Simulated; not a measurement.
**Abstraction of Br: SiH2(SiH3)Br + CH2I → SiH3(SiH2) + CH2BrI**

Species: SiH2(SiH3)Br, singlet; CH2I `[CH2]I`, doublet; SiH3(SiH2), doublet; CH2BrI (bromoiodomethane) `BrCI`, singlet. A radical takes Br: the energy is the difference in strength between the Si–Br bond broken and the C–Br bond made.

Shapes, held fixed at every level: PBE0-D4/def2-TZVP. Programs: an electronic-structure code. The zero-point and thermal change to 298 K, harmonic and unscaled (PBE0-D4/def2-TZVP), is +4.7 kJ/mol.

| level | kind | ΔH(298 K) (kJ/mol) | less CCSD(T)/def2-TZVPP | core time (sum over the molecules) |
| --- | --- | --- | --- | --- |
| MP2/def2-TZVPP | perturbation theory | +90.1 | -9.4 | – |
| PBE-D4/def2-TZVPP | GGA | +90.4 | -9.1 | 20 s |
| B3LYP-D4/def2-TZVPP | global hybrid | +102.6 | +3.1 | 32 s |
| PBE0-D4/def2-TZVPP | global hybrid | +100.0 | +0.5 | 23 s |
| r2SCAN0-D4/def2-TZVPP | global hybrid | +113.3 | +13.8 | 41 s |
| wB97M-V/def2-TZVPP | range-separated hybrid | +107.0 | +7.5 | 84 s |
| CCSD(T)/def2-SVP | coupled cluster or CI | +94.6 | -4.9 | 21 s |
| CCSD(T)/def2-TZVPP | coupled cluster or CI | +99.5 | 0.0 | 6 min |

The highest level, CCSD(T)/def2-TZVPP, gives ΔH(298 K) = +99.5 kJ/mol; the levels span +90.1 to +113.3. The column of differences is taken from that level and isn't an error. No measured value is set beside it here. Open shells run unrestricted. For atoms past krypton def2 sets carry core potentials with scalar relativity. Relativity is left out for Br. Outer-core shells of Br, I are correlated, in sets that cover them unevenly. Core time is wall time times threads, on shared x86 and Arm servers, and rough.

Time and hardware: 32 timed runs behind this (inputs of 4 to 8 atoms) needed 1.1 s to 2.9 min of wall time each (median 4.8 s), on 2 threads (processor not recorded). Among them: CCSD(T)/def2-SVP single point (4 runs), 1.6 to 5 s each; PBE0-D4/def2-TZVPP single point (4 runs), 1.1 to 4.6 s each; wB97M-V/def2-TZVPP single point (4 runs), 4 to 19 s each; PBE0-D4/def2-TZVP vibrational analysis (4 runs), 22 s to 2.9 min each. This isn't a like-for-like benchmark. The program was a development build.
